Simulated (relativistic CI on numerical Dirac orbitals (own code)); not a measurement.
**Energy levels of Rg XI**

Calculated at this level of theory: Dirac-Coulomb-Breit CI, orbitals from a KLI potential per configuration, a model potential for QED, unscaled Slater integrals (own radial code, finite nucleus).

CI space (outside the closed core [Xe] 4f14 5d10): 5f14 6s2 6p6 6d, 5f14 6s2 6p6 7s, 5f14 6s2 6p6 6f, 5f14 6s2 6p6 7p, 5f14 6s2 6p5 6d2, 5f14 6s2 6p6 6g, 5f14 6s2 6p6 7d, 5f14 6s2 6p6 8s, 5f14 6s2 6p6 5g, 5f13 6s2 6p6 6d2, 5f14 6s2 6p6 8p, 5f14 6s 6p6 6d2. Double excitations out of closed p, d and f shells are left out; levels of such configurations are missing from the list, as are those of other unlisted configurations, and high levels can miss mixing partners.

The lowest level is 5f14 6s2 6p6 6d 2D_3/2, with 100 % of that term; Hund's rules for 5f14 6s2 6p6 6d give 2D with J = 3/2, in agreement.

| No. | Configuration | Term | J | E (cm⁻¹) | % | Landé g | jj configuration (%) |
| --- | --- | --- | --- | --- | --- | --- | --- |
| 1 | 5f14 6s2 6p6 6d | 2D | 3/2 | 0 | 100 | 0.799 | 6d3/2 (100) |
| 2 | 5f14 6s2 6p6 6d | 2D | 5/2 | 36741 | 100 | 1.200 | 6d5/2 (100) |
| 3 | 5f14 6s2 6p6 7s | 2S | 1/2 | 155503 | 100 | 2.002 | 7s (100) |
| 4 | 5f14 6s2 6p6 7p | 2P° | 1/2 | 266637 | 99 | 0.665 | 7p1/2 (99) |
| 5 | 5f14 6s2 6p6 7p | 2P° | 3/2 | 372694 | 99 | 1.332 | 7p3/2 (99) |
| 6 | 6p5 6d2(3F) | 4D° | 1/2 | 374530 | 89 | 0.096 | 6p3/2^3 6d3/2^2 (85) |
| 7 | 6p5 6d2(3F) | 4D° | 3/2 | 375068 | 51 | 1.020 | 6p3/2^3 6d3/2^2 (93) |
| 8 | 6p5 6d2(3F) | 4F° | 5/2 | 384643 | 39 | 1.043 | 6p3/2^3 6d3/2^2 (89) |
| 9 | 6p5 6d2(3F) | 4G° | 7/2 | 391226 | 33 | 1.031 | 6p3/2^3 6d3/2^2 (96) |
| 10 | 6p5 6d2(3F) | 4D° | 5/2 | 404927 | 40 | 1.255 | 6p3/2^3 6d3/2 6d5/2 (92) |
| 11 | 6p5 6d2(3P) | 4P° | 3/2 | 408747 | 32 | 1.405 | 6p3/2^3 6d3/2^2 (87) |
| 12 | 6p5 6d2(3P) | 4D° | 7/2 | 413568 | 39 | 1.265 | 6p3/2^3 6d3/2 6d5/2 (84) |
| 13 | 6p5 6d2(3F) | 4G° | 9/2 | 415784 | 70 | 1.185 | 6p3/2^3 6d3/2 6d5/2 (98) |
| 14 | 5f14 6s2 6p6 6f | 2F° | 5/2 | 418113 | 48 | 1.067 | 6f5/2 (48) |
| 15 | 6p5 6d2(1D) | 2D° | 3/2 | 421374 | 41 | 1.062 | 6p3/2^3 6d3/2 6d5/2 (88) |
| 16 | 6p5 6d2(3F) | 2F° | 5/2 | 423973 | 32 | 1.056 | 6p3/2^3 6d3/2 6d5/2 (76) |
| 17 | 6p5 6d2(3F) | 4G° | 11/2 | 425732 | 54 | 1.188 | 6p3/2^3 6d3/2 6d5/2 (87) |
| 18 | 6p5 6d2(3F) | 2G° | 7/2 | 426510 | 37 | 1.069 | 6p3/2^3 6d3/2 6d5/2 (65) |
| 19 | 6p5 6d2(3P) | 4P° | 1/2 | 434461 | 31 | 1.585 | 6p3/2^3 6d3/2 6d5/2 (97) |
| 20 | 5f14 6s2 6p6 6f | 2F° | 7/2 | 434501 | 42 | 1.175 | 6f7/2 (42) |
| 21 | 6p5 6d2(3P) | 4D° | 7/2 | 440617 | 35 | 1.188 | 6p3/2^3 6d3/2 6d5/2 (96) |
| 22 | 6p5 6d2(3P) | 2D° | 5/2 | 443088 | 42 | 1.228 | 6p3/2^3 6d3/2 6d5/2 (91) |
| 23 | 6p5 6d2(3P) | 2D° | 3/2 | 445443 | 35 | 1.344 | 6p3/2^3 6d3/2 6d5/2 (94) |
| 24 | 6p5 6d2(1G) | 2G° | 9/2 | 446948 | 53 | 1.164 | 6p3/2^3 6d3/2 6d5/2 (84) |
| 25 | 6p5 6d2(1G) | 2H° | 11/2 | 455577 | 53 | 1.175 | 6p3/2^3 6d5/2^2 (87) |
| 26 | 6p5 6d2(3P) | 2D° | 5/2 | 460741 | 54 | 1.209 | 6p3/2^3 6d5/2^2 (93) |
| 27 | 6p5 6d2(1G) | 2G° | 9/2 | 468890 | 56 | 1.135 | 6p3/2^3 6d5/2^2 (82) |
| 28 | 6p5 6d2(1D) | 2F° | 7/2 | 474466 | 52 | 1.223 | 6p3/2^3 6d5/2^2 (88) |
| 29 | 6p5 6d2(1D) | 2P° | 1/2 | 474831 | 58 | 1.228 | 6p3/2^3 6d5/2^2 (96) |
| 30 | 6p5 6d2(3P) | 2D° | 3/2 | 478715 | 46 | 0.858 | 6p3/2^3 6d3/2 6d5/2 (86) |

Energies count from the lowest computed level; ° marks odd parity. Percentages are summed over parent terms; the parents shown are those of the largest component, closed shells are left out there. Filled j subshells are mostly left out of the jj labels.

The mean weight of the leading LS term, summed over parents, in these 30 levels is 55 %, and that of the leading jj configuration (from the same eigenvectors) 87 %, so jj coupling describes them better and the LS labels are nominal.

At this charge transitions that keep the count of f electrons are usually good to a few per cent. Terms inside the open d or f shell come out 10 to 20 % too wide with unscaled integrals. Levels and lines within the n = 5 or 6 shells can be off by up to 10 % or somewhat more, and those that change n by about 2 %, since core polarisation is missing. Levels that differ in their count of f electrons can be misplaced by several ten thousand cm⁻¹, since the correlation energy of f electrons is missing or only estimated; rates across such gaps can be off by orders of magnitude.

LS names give the leading component of a level, which can be under half, so a name can repeat, a term be missing and a line seem to break the LS rules.

Cost: the calculation behind this needed 1.6 s on one thread of Arm Neoverse V2. The host was shared with other jobs.
